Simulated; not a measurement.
Results of a calculation; reference values are marked as such.
All-electron atom: C in [He] 2s2 2p2.

Code: a radial shooting solver on a logarithmic mesh with Libxc functionals. Model: scalar-relativistic Kohn-Sham, PBE, spin-unpolarised, spherical densities, point nucleus.

Energy parts (Ry):
part                      energy
total                  -75.52963
kinetic                 75.32834
electron-nucleus      -176.09401
Hartree                 35.39173
exchange-correlation   -10.15569

Orbitals (lengths in bohr, moments of r in powers of bohr; <r^-3> diverges for s and p1/2; r(max) is where P^2 peaks):
\begin{tabular}{lrrrrrr}
orbital & occ. & eigenvalue (Ry) & r(max) & <1/r> & <r^-3> & <r^2> \\ \hline
1s & 2 & -20.09308 & 0.1739 & 5.648 & - & 0.09929 \\
2s & 2 & -1.01067 & 1.213 & 0.9210 & - & 2.991 \\
2p & 2 & -0.38848 & 1.203 & 0.7682 & 1.713 & 4.259 \\
\end{tabular}

The highest occupied level is 2p at -5.285 eV. Summed over all electrons, <r^2> = 14.70 bohr^2, which gives a Langevin (diamagnetic) susceptibility term of -11.6 x 10^-6 cm^3/mol. The density falls to 0.001 e/bohr^3 at r = 3.68 bohr.

The calculation behind this took 0.04 s of wall time on one thread (processor not recorded).
